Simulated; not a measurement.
Harmonic frequencies (cm⁻¹) at PBE0-D4/def2-TZVP from the program: 92, 111, 122, 295, 324, 390, 474, 574, 582, 633, 675, 764, 848, 856, 920, 1340, 2197, 2215, 2705, 3059, 3147.

Each molecule was computed in one conformer, which needn't be the lowest.

Problem. Which molecule is it?
A. `[CH3][GaH][CH2]S`
B. `[SH][Al]1[CH2][SiH2]1`
C. `NC#CN`
D. `NC(O)(O)F`

Solution. B.

Wall-clock times of runs on species here: PBE0-D4/def2-TZVP vibrational analysis (4 runs), 62 s to 2.6 min each. They ran on 2 to 4 threads of AMD EPYC 7B13 or Arm Neoverse V2 (where recorded). Some shared hosts; development build.
